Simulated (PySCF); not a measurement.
Isomers C$_{6}$H$_{7}$F:

A. SMILES CC#C/C=C/CF
B. `C#C/C(F)=C\CC`
C. SMILES C1(C=C)=C(CF)C1
D. `InChI=1S/C6H7F/c1-3-4-5-6(2)7/h3-5H,1-2H2/b5-4+`
E. SMILES C=C[C@@H]1C=C[C@H]1F

Spectrum 1. 1H NMR (500 MHz, computed): δ 6.84 (m, 1H), 6.64 (m, 1H), 6.05 (m, 1H), 5.75 (m, 1H), 5.63 (m, 1H), 5.06 (m, 1H), 4.67 (m, 1H). 13C{1H} NMR (computed): δ 173.6 (C), 144.3 (CH), 140.6 (CH), 130.9 (CH), 129.3 (CH2), 101.2 (CH2).

Spectrum 2. 1H NMR (500 MHz, computed): δ 6.62 (m, 1H), 6.49 (m, 1H), 5.95 (m, 1H), 5.61 (m, 1H), 5.38 (m, 1H), 5.11 (m, 1H), 3.46 (m, 1H). 13C{1H} NMR (computed): δ 153.9 (CH), 147.1 (CH), 146.7 (CH), 123.3 (CH2), 95.5 (CH), 61.0 (CH).

Spectrum 3. 1H NMR (500 MHz, computed): δ 6.02 (dt, J = 11.2, 9.4 Hz, 1H), 3.06 (d, J = 3.5 Hz, 1H), 2.34 (dqd, J = 9.4, 7.9, 1.3 Hz, 2H), 1.09 (td, J = 7.9, 1.2 Hz, 3H). 13C{1H} NMR (computed): δ 150.7 (C, d, J = 303.4 Hz), 131.6 (CH, d, J = 22.5 Hz), 94.7 (CH, d, J = 2.8 Hz), 78.5 (C, d, J = 38.5 Hz), 26.1 (CH2), 16.7 (CH3).

Spectrum 4. 1H NMR (500 MHz, computed): δ 6.10 (m, 1H), 6.08 (m, 1H), 5.40 (m, 2H), 2.19 (s, 3H). 13C{1H} NMR (computed): δ 145.6 (CH), 115.9 (CH), 98.3 (C), 86.8 (CH2), 84.5 (C), 5.9 (CH3).

Spectrum 5. 1H NMR (500 MHz, computed): δ 7.21 (m, 1H), 6.05 (m, 2H), 5.95 (m, 1H), 5.84 (m, 1H), 1.18 (s, 2H). 13C{1H} NMR (computed): δ 131.2 (CH), 130.9 (CH2), 120.9 (C), 117.9 (C), 86.9 (CH2), 11.2 (CH2).

Theoretical values (PySCF 2.14): coordinates at the GFN2-xTB level, PBE0/pcSseg-1 with gauge-including orbitals, spin–spin couplings from B3LYP/pcJ-1 (spin–dipole term left out of most H,H and C,H couplings). No solvent model, relativity neglected, equivalent nuclei averaged, a single conformation.

Scale: 1H (σref 31.72), 13C (σref 186.93) against TMS (reference shieldings calculated alike). Multiplet labels drop J under 1 Hz and among equivalent protons, and merge close values. Unscaled 3J(H,H) run several per cent high. Splittings of carbon signals by F and P are missing where no couplings were computed. Where no couplings were computed, multiplicities follow the n + 1 count of equivalent neighbours, and m marks all less simple cases (inequivalent or close neighbours, rings, F or P nearby). One-bond C–F couplings are unscaled and too large by tens of Hz. Shifts are as computed. Against solution values, carbons near 30 ppm lie about +3 ppm off and those near 130 ppm about +5 ppm. Of 1309 compounds with measured shifts, 239 miss one by over three times the rms of a fit or turn the order of signals round; such compounds aren't used in these exercises.

Match each spectrum to its structure.

Answers

1–D, 2–E, 3–B, 4–A, 5–C.

- Spectrum 1 (D): 6 13C signals; δC 144.3 is an alkene CH; δC 140.6 is an alkene CH.
- Spectrum 2 (E): 6 13C signals; δC 153.9 is an alkene CH; δC 147.1 is an alkene CH.
- Spectrum 3 (B): 6 13C signals; δC 150.7 is a fully substituted alkene carbon; δC 131.6 is an alkene CH.
- Spectrum 4 (A): 6 13C signals; δC 145.6 is an alkene CH; δC 115.9 is an alkene CH.
- Spectrum 5 (C): 6 13C signals; δC 131.2 is an alkene CH; δC 130.9 is a terminal =CH2 carbon.

Wall-clock times with 14 atoms in the input: PBE0/pcSseg-1 NMR shielding (5 runs), 18 to 41 s each; B3LYP/pcJ-1 indirect spin-spin coupling, 58 s. They ran on one thread of various Arm Neoverse processors. The times give a sense of scale, and aren't a controlled comparison. The hosts were shared with other jobs.
